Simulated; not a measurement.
Compare A (`C1N[SiH2]S[SiH2]1`) with its isomer B (`NC(=S)[SiH2][SiH3]`).

Isolated molecules relaxed with PBE0-D4/def2-TZVP; ΔE leaves out vibrations. CCSD(T)/CBS is the MP2 limit (def2-TZVPP, def2-QZVPP) plus CCSD(T) − MP2 in def2-TZVPP, frozen cores. Functionals use def2-TZVPP. B3LYP here is the variant with VWN-RPA as its local correlation; programs differ in this. One conformer a species, not always the lowest.

A:

```xyz
12

C     0.4433    0.8446    0.7264
N    -0.6919    0.8935   -0.1804
Si   -0.8311   -0.2126   -1.4880
S     0.2933   -1.9152   -0.8420
Si    0.7910   -0.9879    1.0206
H     0.1864    1.3067    1.6860
H     1.3378    1.3574    0.3463
H    -1.1761    1.7773   -0.2133
H    -2.2612   -0.5291   -1.7357
H    -0.2460    0.2419   -2.7812
H    -0.0603   -1.5127    2.1196
H     2.2147   -1.2640    1.3416
```

B:

Z-matrix (Å, degrees):
```
Si
Si 1 2.335
C 1 1.894 2 107.4
H 1 1.498 2 112.3 3 -120.6
H 1 1.486 2 112.6 3 117.9
H 2 1.486 1 108.9 3 44.6
H 2 1.482 1 110.9 3 -76.9
H 2 1.490 1 109.2 3 163.1
S 3 1.646 1 115.4 2 46.4
N 3 1.333 1 120.5 2 -133.7
H 10 1.010 3 119.6 1 -180.0
H 10 1.006 3 121.6 1 0.2
```

Task: Which isomer does CCSD(T)/CBS put lower? Give the gap. (Estimate.)

Result: the program gave: A, by 56.8 kcal/mol.

Task: Give E(B) − E(A) in kcal/mol with ωB97M-V, B2PLYP, MP2/def2-TZVPP, B3LYP-D4, B3LYP, CCSD/def2-TZVPP, PBE-D4. (Estimate.)

Result: the program gave: ωB97M-V 57.3, B2PLYP 52.8, MP2/def2-TZVPP 59.2, B3LYP-D4 50.9, B3LYP 49.5, CCSD/def2-TZVPP 56.9, PBE-D4 48.3. None reverses the order clearly.

Largest T1 diagnostic: 0.017.

The D4 term adds +1.4 kcal/mol with B3LYP and +0.7 kcal/mol with PBE0; it sums over pairs of atoms, weighted by their polarisabilities, and B3LYP, whose exchange is more repulsive, gets the larger term. From PBE to PBE0 (25 % exact exchange), in def2-TZVPP and without D4, E(B) − E(A) moves by +6.5 kcal/mol.

Wall-clock times of runs on species here (12 atoms): PBE-D4/def2-TZVPP single point (2 runs), 3.3 to 3.6 s each; B3LYP-D4/def2-TZVPP single point (2 runs), 7.5 s each; B97M-V/def2-TZVPP single point, 12 s; MP2/def2-QZVPP single point (2 runs), 31 to 32 s each; PBE0-D4/def2-TZVP relaxation (2 runs), 67 s to 2.2 min each; CCSD(T)/def2-TZVPP single point (2 runs), 3.4 to 3.8 min each. They ran on 4 threads of Arm Neoverse V1. The hosts were shared with other jobs. The program was a development build.
